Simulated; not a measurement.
All-electron atom: the radon ion Rn28+ in [Kr] 4d10 4f12. Method: scalar-relativistic Kohn-Sham, BLYP, spin-polarised, spherical densities, finite nucleus; open shells are filled with parallel spins first (spin-orbit coupling, left out, can overturn this in heavy ions); Fermi nuclear charge, rms radius 5.6915 fm; computed with a radial shooting solver on a logarithmic mesh with Libxc functionals.

Normalised radial functions P(r) = r R(r), r in bohr:

```
   r/bohr * 4p up (the largest magnitude, 1.9, reaches the edge; | marks zero)
 0.001547                             *
 0.002236                             *
  0.00323                             |*
 0.004668                             |*
  0.00669                             | *
 0.009666                             |   *
  0.01397                             |     *
  0.02018                             |        *
  0.02916                             |          *
  0.04179                             |         *
  0.06038                             |  *
  0.08724                   *         |
    0.126             *               |
   0.1821                         *   |
    0.261                             |                 *
   0.3771                             |                          *
   0.5449                             |              *
   0.7873                             |  *
    1.138                             *
```

4p up: eigenvalue -1572.1 eV, 2 radial nodes at r = 0.0660, 0.196 bohr, <r> = 0.374 bohr, 90 % of the charge inside 0.538 bohr.

Time and hardware: the calculation behind this took 0.2 s of wall time on one thread (processor not recorded).
